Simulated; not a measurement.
Consider the formal exchange of groups at a B–Si bond: `[SiH3]B1CN1` + CH₄ → `CB1CN1` + SiH₄.

Gas-phase electronic energies from the program, PBE0-D4/def2-TZVP geometries. CCSD(T)/CBS adds triple-zeta CCSD(T) − MP2 to the extrapolated MP2 energy (def2 sets, frozen cores). This one scheme is used for every species. Functionals use def2-TZVPP. B3LYP here is the variant with VWN-RPA as its local correlation; programs differ in this.

`[SiH3]B1CN1`:

Cartesian coordinates in Å:
```
Si 0.925 1.052 -1.168
B -0.036 -0.075 0.156
C -1.179 -1.058 0.612
N -0.093 -0.524 1.422
H 1.413 0.201 -2.288
H -0.005 2.067 -1.736
H 2.092 1.763 -0.578
H -2.182 -0.694 0.831
H -1.138 -2.120 0.373
H 0.203 -0.612 2.376
```

CH₄:

```xyz
5

C     0.000    0.000    0.000
H     0.419   -0.961    0.296
H     0.621    0.804    0.395
H    -1.010    0.093    0.397
H    -0.030    0.064   -1.087
```

`CB1CN1`:

Z-matrix (Å, degrees):
```
C
B 1 1.548
H 1 1.094 2 110.2
H 1 1.094 2 110.2 3 116.7
H 1 1.092 2 113.2 3 -121.7
C 2 1.565 1 153.3 3 -58.4
N 2 1.347 1 146.7 3 121.8
H 6 1.091 2 121.7 1 -79.0
H 6 1.090 2 121.8 1 79.2
H 7 1.002 2 158.0 1 0.8
```

SiH₄:

```xyz
5

Si    0.000    0.000    0.000
H     0.758   -0.366   -1.223
H    -1.419   -0.407   -0.157
H     0.074    1.468    0.208
H     0.587   -0.696    1.173
```

(1) Is it downhill or uphill in electronic energy at CCSD(T)/CBS, and by how much? (Best estimate.)

(2) What do these levels give: PBE-D4, revPBE-D4, B3LYP, BHLYP, HF/CBS(def2), CCSD/CBS(def2)? (Estimate.)

Largest T1 diagnostic among the species: 0.014.

Results:

(1) The program gave: Nearly level: ΔE = -2.7 kJ/mol.

(2) Computed: PBE-D4 2.3, revPBE-D4 2.1, B3LYP -5.3, BHLYP -9.5, HF/CBS(def2) -14.8, CCSD/CBS(def2) -4.8 kJ/mol.

Leaving LDA and LC-ωPBE aside and taking each functional with its dispersion term where it has one, the values, not all of them listed here, spread over 10.4 kJ/mol, from ωB97M-V to PBE-D4. LDA lies −5.1 kJ/mol from PBE without D4. From PBE to PBE0 (25 % exact exchange), in def2-TZVPP and without D4, ΔE moves by −3.5 kJ/mol. In def2-TZVPP, CCSD(T) changes the Hartree–Fock value by +10.8 kJ/mol (the triples alone add +2.1 kJ/mol) and MP2 changes it by +8.0 kJ/mol.

Wall times of runs on species here (5 to 10 atoms): PBE0-D4/def2-TZVPP single point (4 runs), 0.25 to 3.3 s each; PBE-D4/def2-TZVPP single point (4 runs), 0.3 to 3.2 s each; LC-wPBE/def2-TZVPP single point (2 runs), 2.7 to 3.3 s each; wB97M-V/def2-TZVPP single point (4 runs), 0.9 to 14 s each; PBE0-D4/def2-TZVP relaxation (4 runs), 0.85 to 21 s each; PBE0-D4/def2-TZVP vibrational analysis (4 runs), 1.7 s to 2.4 min each. They ran on 2 threads of Arm Neoverse V1 (where recorded). Some hosts were shared, so the times are rough. The program was a development build.
